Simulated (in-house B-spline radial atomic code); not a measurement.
Whole-atom quantities along the 17-electron series, configuration 1s2 2s2 2p6 3s2 3p1/2(2) 3p3/2(3). Breit and QED terms are first order and not part of the total energy; the density at the nucleus is averaged over the nuclear charge. Computed with an all-electron radial atomic-structure program (B-spline basis): Dirac-Hartree-Fock, jj configuration that fills j = l - 1/2 first, finite nuclei.

For ions that NIST doesn't list, the configuration is carried over from the isoelectronic series.

```tsv
ion	Z	E/Z² (Eh)	Σ<r²> (bohr²)	n(0)/Z³ (bohr⁻³)	Lamb diamagnetic shielding (ppm)	repulsion over attraction	Breit energy (eV)	vacuum polarisation (eV)
Hs91+	108	-2.6661	0.11816	16.213	13065.4	0.026324	1481.6	-600.18
Mt92+	109	-2.6798	0.11504	17.087	13341.1	0.025942	1534.93	-640.33
Ds93+	110	-2.694	0.11201	18.07	13626.8	0.025562	1590.2	-683.67
Rg94+	111	-2.7086	0.10906	19.213	13923.9	0.025182	1647.54	-730.74
Cn95+	112	-2.7235	0.10619	20.383	14230.9	0.024806	1706.89	-781
Fl97+	114	-2.7547	0.1007	23.009	14880	0.024059	1832.28	-893.31
Mc98+	115	-2.7711	0.098058	24.535	15224.6	0.023687	1898.62	-956.45
Lv99+	116	-2.7878	0.095492	26.099	15581.6	0.023319	1967.41	-1023.93
Ts100+	117	-2.8051	0.092992	27.841	15954.4	0.022951	2038.97	-1097.14
Og101+	118	-2.823	0.090557	29.721	16342.9	0.022584	2113.39	-1176.17
```

Question: With what power of Z does the column «vacuum polarisation (eV)» change over this range?

Answer: A fit of the logarithm of its size against log Z from Z = 108 to 118 has slope 7.60.

Timing: 10 timed runs behind this took 0.15 to 0.45 s of wall time each (median 0.22 s), on one thread (processor not recorded).
